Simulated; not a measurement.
Values are calculated unless marked as measured or tabulated.
All-electron atom: the astatine ion At5+ in [Hg].

Level of theory: scalar-relativistic Kohn-Sham, PBE, spin-polarised, spherical densities, finite nucleus; Fermi nuclear charge, rms radius 5.5391 fm (a radial shooting solver on a logarithmic mesh with Libxc functionals).

Energy parts (eV):
part                       energy
total                  -621909.55
kinetic                 710003.61
electron-nucleus      -1553479.25
Hartree                 232705.10
exchange-correlation    -11139.02

Orbitals (lengths in bohr, moments of r in powers of bohr; <r^-3> diverges for s and p1/2; r(90%) holds 90 % of the orbital's charge):
1s: occ. 2; eigenvalue (eV) -95913.16; <r^2> 0.0003253; <r> 0.01529; r(90%) 0.0281
2s: occ. 2; eigenvalue (eV) -17435.35; <r^2> 0.004911; <r> 0.06431; r(90%) 0.100
2p: occ. 6; eigenvalue (eV) -14843.61; <r^2> 0.004236; <r> 0.05883; <r^-3> 34170; r(90%) 0.0961
3s: occ. 2; eigenvalue (eV) -4296.075; <r^2> 0.03151; <r> 0.1659; r(90%) 0.243
3p: occ. 6; eigenvalue (eV) -3560.349; <r^2> 0.03293; <r> 0.1685; <r^-3> 8038; r(90%) 0.252
3d: occ. 10; eigenvalue (eV) -2842.549; <r^2> 0.02731; <r> 0.1528; <r^-3> 952.6; r(90%) 0.237
4s: occ. 2; eigenvalue (eV) -1054.044; <r^2> 0.1489; <r> 0.3633; r(90%) 0.520
4p: occ. 6; eigenvalue (eV) -812.9590; <r^2> 0.1713; <r> 0.3884; <r^-3> 2018; r(90%) 0.562
4d: occ. 10; eigenvalue (eV) -543.9977; <r^2> 0.1903; <r> 0.4063; <r^-3> 213.7; r(90%) 0.603
4f: occ. 14; eigenvalue (eV) -249.7666; <r^2> 0.2069; <r> 0.4175; <r^-3> 45.03; r(90%) 0.657
5s: occ. 2; eigenvalue (eV) -241.1587; <r^2> 0.6948; <r> 0.7881; r(90%) 1.12
5p: occ. 6; eigenvalue (eV) -171.5183; <r^2> 0.8958; <r> 0.8928; <r^-3> 410.8; r(90%) 1.28
5d: occ. 10; eigenvalue (eV) -93.7227; <r^2> 1.384; <r> 1.102; <r^-3> 31.82; r(90%) 1.62
6s: occ. 2; eigenvalue (eV) -68.8983; <r^2> 3.502; <r> 1.775; r(90%) 2.51

The highest occupied level is 6s at -68.898 eV. The density falls to 0.001 e/bohr^3 at r = 3.12 bohr. Summed over all electrons, <r^2> = 34.30 bohr^2, which gives a Langevin (diamagnetic) susceptibility term of -27.2 x 10^-6 cm^3/mol. For comparison, the ionisation energy in NIST's Atomic Spectra Database is 72 eV (theoretical). In exact Kohn-Sham theory the highest level is minus the ionisation energy, but local and semilocal functionals leave it too shallow, through self-interaction and a potential that decays too fast; potentials with the right tail come closer. The electron density at the nucleus is 3.807e+06 e/bohr^3 (large components only).

Beside tabulated values, note that scalar-relativistic runs lack spin-orbit coupling.

Timing: the calculation behind this needed 0.29 s of wall time on one thread (processor not recorded).
